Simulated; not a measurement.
Series BeMeX: r2SCAN-D4/def2-TZVP single points on relaxed structures, gas phase. Core potentials for I, no spin–orbit coupling. Binding counts from free atoms in the multiplicity of their measured ground term, without zero-point energy. A dash marks a value that wasn't run or was left out as unsound. The structures are stationary points that may keep the symmetry of their start. Remarks come from the PBE and PBE0 runs and from stability tests at other levels; not every state was tested. HOMO above LUMO (over both spins in singlets and doublets, within one spin in higher multiplets; at PBE or PBE0), or a gap under 0.15 eV within one spin, warns that the state may not be the lowest or that an electron is smeared out.

```
              species  atoms    state             geometry  HOMO (eV)  LUMO (eV)  gap (eV)  vertical IE (eV)  vertical triplet (eV)  binding per atom (eV)  point group (within 0.1 Å)                                                                                                            remarks
       BeMeI (CH3BeI)      6  singlet  r2SCAN-D4/def2-TZVP      -7.09      -0.70      6.40             10.14                   5.75                   3.39                         C3v  gap within one spin near zero at PBE or PBE0 (+1 doublet), gap within one spin near zero at PBE or PBE0 (triplet)
     BeMeBr (CH3BeBr)      6  singlet    PBE0-D4/def2-TZVP      -7.80      -0.37      7.42             10.83                   6.42                   3.52                         C3v  gap within one spin near zero at PBE or PBE0 (+1 doublet), gap within one spin near zero at PBE or PBE0 (triplet)
     BeMeCl (CH3BeCl)      6  singlet    PBE0-D4/def2-TZVP      -7.80      -0.14      7.66             11.18                      –                   3.62                         C3v  gap within one spin near zero at PBE or PBE0 (+1 doublet), gap within one spin near zero at PBE or PBE0 (triplet)
    BeMe(OH) (CH4BeO)      7  singlet     PBE-D4/def2-TZVP      -7.36      -0.13      7.24             10.84                      –                   3.83                           –  gap within one spin near zero at PBE or PBE0 (+1 doublet), gap within one spin near zero at PBE or PBE0 (triplet)
   BeMe(CN) (C2H3BeN)      7  singlet  r2SCAN-D4/def2-TZVP      -8.19      -2.02      6.17             11.43                   5.49                   4.21                         C3v                                                             gap within one spin near zero at PBE or PBE0 (triplet)
   BeMe(CCH) (C3H4Be)      8  singlet    PBE0-D4/def2-TZVP      -7.25      -1.26      5.99             10.28                   4.65                   4.19                         C3v  gap within one spin near zero at PBE or PBE0 (+1 doublet), gap within one spin near zero at PBE or PBE0 (triplet)
   BeMe(NH2) (CH5BeN)      8  singlet  r2SCAN-D4/def2-TZVP      -6.01       0.06      6.07              9.58                   5.52                   3.61                           –  gap within one spin near zero at PBE or PBE0 (+1 doublet), gap within one spin near zero at PBE or PBE0 (triplet)
 BeMe(CF3) (C2H3BeF3)      9  singlet     PBE0-D4/def2-SVP      -7.63      -1.11      6.52             10.80                   5.62                   3.89                           –                                                                                                                  –
 BeMe(SiH3) (CH6BeSi)      9  singlet  r2SCAN-D4/def2-TZVP      -6.75      -1.41      5.35              9.64                   4.24                   3.24                          C3                                                                                                                  –
BeMe(SeMe) (C2H6BeSe)     10  singlet   r2SCAN-D4/def2-SVP      -5.75      -1.29      4.46              8.79                   3.99                   3.61                           –                                                          gap within one spin near zero at PBE or PBE0 (+1 doublet)
  BeMe(OMe) (C2H6BeO)     10  singlet  r2SCAN-D4/def2-TZVP      -7.00       0.11      7.11             10.11                      –                   3.91                          C3  gap within one spin near zero at PBE or PBE0 (+1 doublet), gap within one spin near zero at PBE or PBE0 (triplet)
 BeMe(vinyl) (C3H6Be)     10  singlet    PBE0-D4/def2-TZVP      -6.89      -1.41      5.49              9.82                   3.84                   3.97                           –                                                          gap within one spin near zero at PBE or PBE0 (+1 doublet)
      BeMeEt (C3H8Be)     12  singlet      PBE-D4/def2-SVP      -6.48      -0.10      6.38              9.50                   5.60                   3.82                           –                                                                                                                  –
 BeMe(NMe2) (C3H9BeN)     14  singlet      PBE-D4/def2-SVP      -5.11       0.06      5.17              8.08                   4.87                   3.84                          Cs                                                                                                                  –
```

The gap (eV) runs from 4.46 (BeMe(SeMe)) to 7.66 (BeMeCl). The vertical IE (eV) runs from 8.08 (BeMe(NMe2)) to 11.43 (BeMe(CN)). The vertical triplet (eV) runs from 3.84 (BeMe(vinyl)) to 6.42 (BeMeBr).

Time and hardware: 70 of the runs behind this (inputs of 6 to 14 atoms) took 0.4 to 42 s of wall time each (median 4.4 s), on 2 to 4 threads of various AMD EPYC, Arm Neoverse and Intel Xeon processors. Of these: PBE0-D4/def2-TZVP single point (14 runs, 6 to 14 atoms), 0.4 to 6 s each on 2 to 4 threads; PBE0-D4/def2-TZVP relaxation (4 runs, 6 to 10 atoms), 2.2 to 29 s each on 4 threads; r2SCAN-D4/def2-TZVP relaxation (5 runs, 6 to 10 atoms), 2.1 to 8 s each on 4 threads; r2SCAN-D4/def2-TZVP single point (42 runs, 6 to 14 atoms), 0.55 to 42 s each on 2 to 4 threads; PBE-D4/def2-TZVP relaxation (7 atoms), 9 s on 4 threads; r2SCAN-D4/def2-SVP relaxation (10 atoms), 20 s on 4 threads. Launch command of the longest: `dft run in.yaml --threads 2 --pin off --events-out ev --progress --plain --max-ram 4352MiB`. The times give a sense of scale, and aren't a controlled comparison. The hosts were shared, so the times are rough. The program was a development build.
